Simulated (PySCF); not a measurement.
A geometry optimisation on `[F][Ga]1[CH]=CC[CH2]1`.

Method: PBE0-D3(BJ)/def2-SVP geometry optimisation, gas phase (PySCF 2.14.0). Start geometry: GFN2-xTB. The input is one job of a driver script: a line of settings, then coordinates in Å.

Command:
```bash
OMP_NUM_THREADS=1 python probes_run.py task.json out
```

Input:
```
{"job": {"xc": "PBE0", "basis": "def2-SVP", "d3": "d3bj", "grid": 1, "shake": 0.01, "kind": "geom"}, "charge": 0, "multiplicity": 1}
F     -2.410090     2.242330    -1.023310
Ga    -1.147870     1.172730    -0.512250
C      0.792220     1.460690    -0.084350
C      1.290550     0.266720     0.262940
C      0.412250    -1.013040     0.295060
C     -1.046750    -0.854510    -0.122780
H      1.449890     2.338410    -0.086790
H      2.302070     0.093610     0.554520
H      0.475400    -1.376270     1.350260
H      0.924580    -1.738300    -0.317550
H     -1.740300    -1.169320     0.675880
H     -1.262260    -1.451320    -1.000650
```

Output:
```
step   0  E = -2179.78042818  max force = 0.040822
step   1  E = -2179.78136239  max force = 0.029589
step   2  E = -2179.78562405  max force = 0.013330
step   3  E = -2179.78694162  max force = 0.009857
step   4  E = -2179.78744984  max force = 0.003583
step   5  E = -2179.78749623  max force = 0.000766
step   6  E = -2179.78751067  max force = 0.000442
optimisation converged
```

Energies in Eh; «max force» is the largest Cartesian gradient component in Eh/bohr.

Question: How much energy does the optimisation release, in eV?

Answer: E(step 0) − E(last step) = 0.007082 Eh, which is 0.193 eV.

Question: Give the first gradient maximum in eV/Å.

Answer: With 1 Eh/bohr = 51.422 eV/Å, 2.099 eV/Å.

Main results: final energy -2179.78751 Eh after 6 steps; dipole 2.79 D.

On Arm Neoverse V1, one thread, shared host, this took 60 s wall and 0.51 GiB of memory at its peak.
Labels such as C1 count atoms from 1, the log's own numbers from 0.
